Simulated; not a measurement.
C2H6AlN (SMILES CC#[N+][AlH3-]): the energy to break a bond

The species is C2H6AlN (10 atoms), meant as a singlet with charge 0. As SMILES, `CC#[N+][AlH3-]`. Geometry: optimised at B3LYP/def2-SVP.

```jsonl
{"atom": "C", "x (Å)": "-1.0092", "y (Å)": "1.5586", "z (Å)": "-1.2281"}
{"atom": "C", "x (Å)": "-0.3477", "y (Å)": "0.5409", "z (Å)": "-0.4291"}
{"atom": "N", "x (Å)": "0.1774", "y (Å)": "-0.2666", "z (Å)": "0.2050"}
{"atom": "Al", "x (Å)": "1.1117", "y (Å)": "-1.7008", "z (Å)": "1.3325"}
{"atom": "H", "x (Å)": "-1.5169", "y (Å)": "2.2790", "z (Å)": "-0.5690"}
{"atom": "H", "x (Å)": "-1.7529", "y (Å)": "1.0890", "z (Å)": "-1.8896"}
{"atom": "H", "x (Å)": "-0.2673", "y (Å)": "2.0922", "z (Å)": "-1.8415"}
{"atom": "H", "x (Å)": "0.5485", "y (Å)": "-3.0089", "z (Å)": "0.6045"}
{"atom": "H", "x (Å)": "0.5054", "y (Å)": "-1.3363", "z (Å)": "2.7670"}
{"atom": "H", "x (Å)": "2.6339", "y (Å)": "-1.2980", "z (Å)": "1.0513"}
```

Wanted: the dissociation energy of the C2–C1 bond into doublet CH3AlN and doublet CH3 (shapes relaxed at B3LYP/def2-SVP, no zero-point term). 1 Eh = 2625.50 kJ/mol = 27.2114 eV. Totals in Eh; open shells run unrestricted unless said.

```tsv
level	program	C2H6AlN	doublet CH3AlN	doublet CH3
PBE/def2-SVP	unnamed code	-376.485601	-336.575450	-39.740215
B3LYP/def2-SVP	unnamed code	-376.834826	-336.862086	-39.809410
wB97M-V/def2-SVP	unnamed code	-376.716169	-336.779207	-39.767603
```

Work out the dissociation energy at each level.


1. PBE/def2-SVP: (-336.575450) + (-39.740215) − (-376.485601) = 0.169936 Eh = 446.2 kJ/mol = 4.62 eV.
2. B3LYP/def2-SVP: (-336.862086) + (-39.809410) − (-376.834826) = 0.163330 Eh = 428.8 kJ/mol = 4.44 eV.
3. wB97M-V/def2-SVP: (-336.779207) + (-39.767603) − (-376.716169) = 0.169359 Eh = 444.7 kJ/mol = 4.61 eV.

The levels span 429 to 446 kJ/mol; no measured value is set beside them. A bond enthalpy at 298 K also holds the loss of zero-point energy and thermal terms.

Time and hardware: 9 timed runs behind this (inputs of 4 to 10 atoms) needed 0.38 to 11 s of wall time each (median 2.1 s), on one thread of Arm Neoverse V1. Launch command of the longest: `dft run in.yaml --threads 1 --pin off --max-ram 3480MiB --events-out events.jsonl --progress --plain --runs-dir runs`. The hosts were shared, so the times are rough. The program was a development build.
